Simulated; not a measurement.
BrF2H3Si2, SMILES `F[SiH2][SiH](F)Br`. Charge 0, multiplicity 1.

```tsv
atom	x (Å)	y (Å)	z (Å)
F1	-1.7780	0.6086	-1.2624
Si2	-0.9540	0.7498	0.1049
Si3	0.8125	-0.7996	0.0453
F4	1.6118	-0.6956	1.4256
Br5	2.1771	-0.2529	-1.6055
H6	-0.4195	2.1298	0.2026
H7	-1.8782	0.4768	1.2346
H8	0.4282	-2.2169	-0.1451
```

Task: What are the harmonic wavenumbers in cm⁻¹ at PBE0-D4/def2-TZVP (finite differences of forces, unscaled)? (An estimate is asked.)

Result: The calculation gave: 36, 75, 152, 195, 238, 378, 490, 512, 719, 759, 794, 848, 880, 911, 944, 2226, 2241, 2245.

Task: Is this a minimum?

Result: Yes, all 18 modes are real.

Task: Give the ideal-gas thermochemistry at 298.15 K and 1 bar (rigid rotor, harmonic oscillator; point group C1, symmetry number 1).

Result: Zero-point energy 87.6 kJ/mol; H(298) − E = 109.7 kJ/mol; entropy 379.1 J/(mol·K), of which translation 173.4, rotation 122.8, vibration 82.9; G(298) − E = -3.4 kJ/mol. Modes under 100 cm⁻¹ are hindered rotations or soft bends, so the harmonic entropy is rough.

Task: And at 400, 500, 600, 800 and 1000 K?

Result: 
| T (K) | H − E (kJ/mol) | S (J/mol/K) | G − E (kJ/mol) |
| --- | --- | --- | --- |
| 400 | 121.5 | 413.0 | -43.7 |
| 500 | 134.3 | 441.7 | -86.5 |
| 600 | 148.2 | 466.9 | -132.0 |
| 800 | 177.9 | 509.6 | -229.8 |
| 1000 | 209.5 | 544.8 | -335.3 |

Wall times of runs on this molecule (8 atoms): PBE0-D4/def2-TZVP relaxation, 9.5 s; PBE0-D4/def2-TZVP vibrational analysis, 50 s. They ran on 4 threads of AMD EPYC 9R45. The hosts were shared, so the times are rough. The program was a development build.
